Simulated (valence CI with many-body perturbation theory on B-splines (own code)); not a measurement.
## Th⁶⁸⁺: magnetic and hyperfine properties of the levels

Method: valence CI with perturbative core correlation (CI+MBPT): four valence electrons over a frozen Dirac-Fock core [Ar], radial functions for each j: 7 s, 7 p, 8 d, 6 f, 4 g, 1 h, with the one-electron correlation potential Σ1, the two-electron term Σ2, the three-electron term Σ3, Breit, model QED; selected CI, second order for the rest, scaled by the run's own slope (own B-spline code, finite nucleus).

No measured spectrum was set against this ion. As an estimate, large intervals hold to a few tenths of a per cent, small ones and those within an open d or f shell to about a per cent. Excitations out of the core, of the other parity, are not computed and may begin above about 315 eV (a cautious bound); beyond it only levels of the ground parity were kept, without lifetimes. Only levels of the ground parity were solved; by the run's estimate the other parity begins above the list, which can be wrong where configurations are misplaced.

A/g_I is the dipole constant over the nuclear g factor μ/I (μ in nuclear magnetons, uniformly magnetised nucleus), B/Q the quadrupole constant per barn. Both hold the static response of the core; the bare values leave it out. Large factors of s and p1/2 electrons are usually good to 5 to 10 %; those of open d and f shells near neutrality can be off by tens of per cent, and small factors of p3/2, d and f electrons come from cancelling terms and can be off by a factor of two or in sign, in half-filled shells by more. B is blank for J = 1/2, where it vanishes, and for nearly pure S terms. Energies count from the lowest level. Levels with J = 0 are left out.

Levels are named by their leading jj configuration (3d3/2^4 stands for four electrons in 3d with j = 3/2), which in mixed levels can hold well under half, so a name can repeat and another be missing. Letters in brackets count levels of one name in rising energy.

```
                    Level  E (eV)      g  A/g_I (MHz)  A/g_I bare  B/Q (MHz/b)  B/Q bare
      (3d3/2^3 3d5/2) J=1  172.04  1.484       -20800      -17800        35100     35200
      (3d3/2^3 3d5/2) J=4  185.99  1.041       130000      131000        10300      9710
      (3d3/2^3 3d5/2) J=2  192.47  1.159        89900       91200       142000    143000
      (3d3/2^3 3d5/2) J=3  196.24  1.080       118000      119000       115000    116000
(3d3/2^2 3d5/2^2) J=2 [a]  354.22  1.332        21500       23700        62600     63000
(3d3/2^2 3d5/2^2) J=4 [a]  357.87  1.121       104000      105000       -53100    -53700
(3d3/2^2 3d5/2^2) J=3 [a]  361.12  1.186        78000       79500        23600     23600
    (3d3/2^2 3d5/2^2) J=5  363.98  1.073       116000      117000       104000    104000
    (3d3/2^2 3d5/2^2) J=6  366.84  1.054       125000      126000       134000    135000
    (3d3/2^2 3d5/2^2) J=1  373.36  1.014       144000      145000        25800     25800
(3d3/2^2 3d5/2^2) J=3 [b]  375.08  1.028       137000      138000        18000     18100
(3d3/2^2 3d5/2^2) J=4 [b]  376.00  1.021       134000      134000       -27300    -27200
(3d3/2^2 3d5/2^2) J=2 [b]  379.25  1.057       123000      124000        67700     68000
(3d3/2^2 3d5/2^2) J=2 [c]  396.04  0.941       167000      167000       -16300    -16500
(3d3/2^2 3d5/2^2) J=4 [c]  402.63  1.159        89900       91200       197000    198000
(3d3/2^2 3d5/2^2) J=2 [d]  421.11  1.078       121000      121000       -95500    -95800
  (3d3/2 3d5/2^3) J=4 [a]  540.88  1.172        82100       83400      -122000   -123000
  (3d3/2 3d5/2^3) J=3 [a]  542.82  1.222        58800       60400         9740     10000
  (3d3/2 3d5/2^3) J=1 [a]  549.83  1.067       103000      104000        50800     50800
      (3d3/2 3d5/2^3) J=6  549.87  1.076       114000      115000       156000    157000
      (3d3/2 3d5/2^3) J=5  550.08  1.124       100000      102000       -77300    -77800
  (3d3/2 3d5/2^3) J=2 [a]  561.57  1.041       132000      133000        98300     98500
  (3d3/2 3d5/2^3) J=3 [b]  563.69  1.076       116000      116000        23200     23700
  (3d3/2 3d5/2^3) J=4 [b]  583.58  1.043       127000      127000       150000    151000
  (3d3/2 3d5/2^3) J=3 [c]  584.14  1.047       125000      126000       164000    164000
  (3d3/2 3d5/2^3) J=1 [b]  585.09  1.364        26500       29000       -90300    -90600
  (3d3/2 3d5/2^3) J=2 [b]  588.72  1.105       107000      108000      -215000   -216000
```

(1) Take the isotope of mass number 229, with I = 5/2, μ = 0.46 μN and Q = 3.11 b. What is the hyperfine structure of (3d3/2^2 3d5/2^2) J=2 [a]?

Answers

(1) From the table A = 3960 MHz, B = 195000 MHz. Shifts from the centre of gravity in MHz: F = 1/2: 109000, F = 3/2: 27000, F = 5/2: -60600, F = 7/2: -80900, F = 9/2: 68600.

The run behind this took 21 s (wall time) on one thread of Intel Xeon at 2.3 GHz. The host was shared with other jobs, which can slow a run.
